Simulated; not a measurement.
Fm2+, 98 electrons, occupied as [Hg] 5f12 6p5.5 7s0.5 (fractional occupations, a model configuration). Method: scalar-relativistic Kohn-Sham, PBE, spin-polarised, spherical densities, finite nucleus; open shells are filled with parallel spins first (spin-orbit coupling, left out, can overturn this in heavy ions); Fermi nuclear charge, rms radius 5.89 fm (estimated from 0.836 A^(1/3) + 0.57 fm); computed with a radial shooting solver on a logarithmic mesh with Libxc functionals.

Normalised radial functions P(r) = r R(r), r in bohr:

r,5f up,7s down
0.002823,0.0000,0.0509
0.003313,0.0000,0.0527
0.003857,0.0000,0.0536
0.004527,0.0000,0.0535
0.005312,0.0000,0.0519
0.006184,0.0000,0.0488
0.007257,0.0001,0.0434
0.008516,0.0001,0.0354
0.009914,0.0002,0.0253
0.01163,0.0004,0.0118
0.01365,0.0007,-0.0042
0.01589,0.0012,-0.0213
0.01865,0.0021,-0.0401
0.02189,0.0036,-0.0576
0.02548,0.0059,-0.0709
0.0299,0.0100,-0.0783
0.03509,0.0165,-0.0757
0.04085,0.0263,-0.0616
0.04794,0.0420,-0.0337
0.05626,0.0656,0.0055
0.06549,0.0977,0.0476
0.07686,0.1441,0.0870
0.08948,0.2018,0.1084
0.105,0.2761,0.1022
0.1232,0.3602,0.0611
0.1434,0.4402,-0.0049
0.1683,0.5094,-0.0832
0.1975,0.5426,-0.1403
0.23,0.5203,-0.1470
0.2699,0.4227,-0.0899
0.3167,0.2428,0.0194
0.3687,0.0052,0.1326
0.4327,-0.2868,0.2073
0.5077,-0.5790,0.1924
0.5911,-0.8126,0.0880
0.6937,-0.9742,-0.0808
0.814,-1.0330,-0.2426
0.9476,-1.0005,-0.3279
1.112,-0.8976,-0.3068
1.305,-0.7541,-0.1715
1.519,-0.6055,0.0320
1.783,-0.4554,0.2734
2.076,-0.3302,0.4769
2.436,-0.2225,0.6203
2.858,-0.1405,0.6677
3.327,-0.0846,0.6230
3.905,-0.0454,0.5027
4.582,-0.0218,0.3494
5.335,-0.0096,0.2142
6.26,-0.0035,0.1087
7.346,-0.0010,0.0457
8.552,-0.0003,0.0165
10.04,0.0000,0.0045

5f up: eigenvalue -22.563 eV, 1 radial node at r = 0.370 bohr, <r> = 1.10 bohr, 90 % of the charge inside 1.76 bohr. 7s down (empty): eigenvalue -16.171 eV, 6 radial nodes at r = 0.0131, 0.0551, 0.142, 0.309, 0.645, 1.49 bohr, <r> = 3.16 bohr, 90 % of the charge inside 4.51 bohr.

Run time: the run behind this took 0.38 s (wall time) on one thread of Intel Xeon Platinum 8375C. The host was shared with other jobs.
